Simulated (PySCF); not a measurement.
# Distorted geometries of [La(CO)2]3+

[La(CO)2]3+ (singlet). PySCF 2.14.0, RKS BP86, La lcecp-1-SVP with ECP46, C def2-SVP, O def2-SVP; non-relativistic Hamiltonian with scalar-relativistic core potentials where named; density fitting; no spin-orbit coupling. Relaxed geometry:

```xyz
5

La    0.0088    1.2287    0.0000
C    -0.0016   -0.2184    2.3613
O    -0.0057   -0.7953    3.3302
C    -0.0016   -0.2184   -2.3613
O    -0.0057   -0.7953   -3.3302
```

Task: Order these distorted geometries by energy above the relaxed one, lowest first.
A.
```xyz
5

La    0.3209    1.2788    0.1090
C    -0.2834    0.0523    2.3138
O    -0.2084   -0.6746    3.3893
C    -0.1034   -0.3729   -2.4547
O     0.2686   -1.0822   -3.3574
```
B.
```xyz
5

La   -0.1086    1.3308    0.1179
C    -0.0046   -0.1855    2.3740
O     0.0387   -0.9612    3.4128
C     0.0651   -0.2276   -2.4306
O     0.0037   -0.7551   -3.4741
```
C.
```xyz
5

La    0.1058    1.3129   -0.0997
C    -0.0855   -0.2772    2.3793
O    -0.2279   -0.8575    3.2346
C     0.1211   -0.1442   -2.1833
O     0.0806   -0.8326   -3.3308
```

Result: B (1.46 eV), A (1.99 eV), C (2.54 eV).

Task: Which forces (eV/Å) act in the one that lies 1.99 eV up?

Result: 
```
La  -0.11  0.14 -1.46
C    0.76 -7.29 10.78
O   -0.89  6.79 -9.93
C    2.88 -4.03 -4.86
O   -2.64  4.39  5.46
```
Forces carry noise of the integration grid, about 0.01 to 0.03 eV/Å.

No frequency check is given that shows the relaxed geometry to be a minimum, and it was reached by following one of several unstable modes of a saddle point.

Time and hardware: 5 timed runs behind this (inputs of 5 atoms) took 3.5 to 49 s of wall time each (median 3.7 s), on 2 threads of Arm Neoverse V1. The hosts were shared, so the times are rough.
